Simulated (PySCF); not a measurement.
The PySCF input:
```python
from pyscf import gto, scf, dft

mol = gto.Mole()
mol.atom = '''
    C     2.341298   -0.216557    0.050682
    C     0.983721   -0.090989    0.021295
    C     0.365458    1.203046   -0.097174
    C    -0.998848    1.314949   -0.125493
    C    -1.796707    0.166185   -0.038893
    C    -1.227442   -1.109030    0.077300
    C     0.134192   -1.249261    0.107990
    H     2.990704    0.645080   -0.013569
    H     2.818365   -1.182385    0.139319
    H     0.997658    2.076426   -0.162660
    H    -1.467050    2.283766   -0.214261
    H    -2.873171    0.265752   -0.062196
    H    -1.868696   -1.975229    0.142052
    H     0.592154   -2.223475    0.197075
'''
mol.basis = '3-21g'
mol.charge = 1
mol.spin = 0
mol.verbose = 3
mol.build()

mf = dft.RKS(mol)
mf.xc = 'blyp'
mf.kernel()
```

Task: What does this run give for the number of basis functions, nuclear repulsion energy, total energy, Mulliken (on the basis functions themselves) charges in atom order, HOMO energy?

Result: 
```yaml
number_of_basis_functions: 77
nuclear_repulsion_energy: 261.1888 Eh
total_energy: -269.0441 Eh
Mulliken (on the basis functions themselves) charges in atom order: C1 -0.22, C2 -0.02, C3 -0.10, C4 -0.14, C5 -0.10, C6 -0.14, C7 -0.10, H8 0.28, H9 0.28, H10 0.25, H11 0.25, H12 0.27, H13 0.25, H14 0.25
HOMO energy: -11.74 eV
```
